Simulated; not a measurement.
`C[SiH](N)Br` + NH₃ → `C[SiH](N)N` + HBr  (ligand exchange at the Si–Br bond)

Gas-phase electronic energies from the program, PBE0-D4/def2-TZVP geometries. CCSD(T)/CBS is the MP2 limit (def2-TZVPP, def2-QZVPP) plus CCSD(T) − MP2 in def2-TZVPP, frozen cores. This one scheme is used for every species. DFT in def2-TZVPP. B3LYP here is the variant with VWN-RPA as its local correlation; programs differ in this. HSE06 is defined as in plane-wave codes. For Br outer-core shells are correlated without core-valence functions, which leaves a few kJ/mol of doubt a bond. Scalar relativity is left out up to krypton. Each species was taken in one conformer, which may not be the lowest.

| level | ΔE (kJ/mol) | difference from CCSD(T)/CBS |
| --- | --- | --- |
| revPBE-D4 | 56.4 | 2.3 |
| B97M-V | 50.9 | -3.2 |
| B3LYP-D4 | 51.6 | -2.5 |
| r2SCANh-D4 | 55.2 | 1.1 |
| HSE06-D4 | 57.8 | 3.7 |
| PBE0 | 56.7 | 2.6 |
| BHLYP | 49.2 | -4.9 |
| MP2/def2-SVP | 54.5 | 0.4 |
| SCS-MP2/def2-TZVPP | 51.1 | -3.0 |
| HF/def2-QZVPP | 49.9 | -4.2 |
| CCSD(T)/CBS | 54.1 | 0 |

Question: What do rigid-rotor, harmonic-oscillator terms from PBE0-D4/def2-TZVP frequencies (298.15 K, 1 bar) make of the CCSD(T)/CBS value? (An estimate is asked.)

Answer: Computed: ΔZPE = -10.1 kJ/mol, ΔH = +44.0 kJ/mol, ΔS = -4 J/(mol·K), ΔG = +45.1 kJ/mol.

Largest T1 diagnostic among the species: 0.009.

At CCSD(T), def2-SVP lies −3.9 kJ/mol from the extrapolated value and def2-TZVPP −4.6 kJ/mol. Leaving LDA and LC-ωPBE aside and taking each functional with its dispersion term where it has one, the values, not all of them listed here, spread over 11.6 kJ/mol, from CAM-B3LYP-D4 to HSE06-D4. LDA lies −9.2 kJ/mol from PBE without D4.

CCSD(T)/CBS has its own doubt, a few kJ/mol and more with outer-core shells, so smaller differences from it don't rank the levels.

Wall times of runs on species here (2 to 12 atoms): LC-wPBE/def2-TZVPP single point (2 runs), 0.55 to 0.75 s each on 2 threads; CAM-B3LYP-D4/def2-TZVPP single point (4 runs), 0.53 to 2.8 s each on 2 to 4 threads; CCSD(T)/def2-QZVPP single point (2 runs), 6.5 to 10 s each on 2 threads; PBE0-D4/def2-TZVP vibrational analysis (4 runs), 3.5 s to 1.8 min each on 2 to 4 threads. They ran on AMD EPYC 7R13 or Arm Neoverse V2. The hosts were shared with other jobs. The program was a development build.
